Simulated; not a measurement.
Valence configurations of the fermium ion Fm3+ (all share [Rn]). All-electron calculation, Dirac Kohn-Sham, BLYP, spin-unpolarised, spherical densities, point nucleus; open shells fill j = l - 1/2 first. Program: a radial shooting solver on a logarithmic mesh with Libxc functionals. Energies are relative to 5f11; eigenvalues in eV.

valence          E (eV)  e(5f5/2)  e(5f7/2)  e(6d3/2)  e(7p1/2)  e(7s1/2)
5f11              0.000   -35.313   -33.235         -         -         -
5f10.5 6d0.5      4.869   -37.601   -35.475   -25.005         -         -
5f10 7s1         10.751   -42.083   -39.899         -         -   -26.707
5f9 6d1 7s1      24.999   -46.925   -44.643   -28.798         -   -27.543
5f9 7s2          26.524   -49.235   -46.944         -         -   -28.525
5f9.5 7s1.5      17.984   -45.618   -43.380         -         -   -27.624
5f10 6d1         10.478   -39.931   -37.755   -25.783         -         -
5f8.5 7s1.5 7p1  42.772   -53.849   -51.502         -   -23.539   -29.930
5f10.5 7s0.5      4.774   -38.642   -36.511         -         -   -25.779
5f9.5 6d1 7s0.5  17.102   -43.382   -41.153   -27.277         -   -26.648

NIST lists [Rn] 5f11 as the ground configuration; this level of theory agrees among the configurations tried. The energies are those of spherical spin-averaged densities, not of single terms.

Cost: 10 timed runs behind this took 0.24 to 0.26 s of wall time each (median 0.25 s), on one thread (processor not recorded).
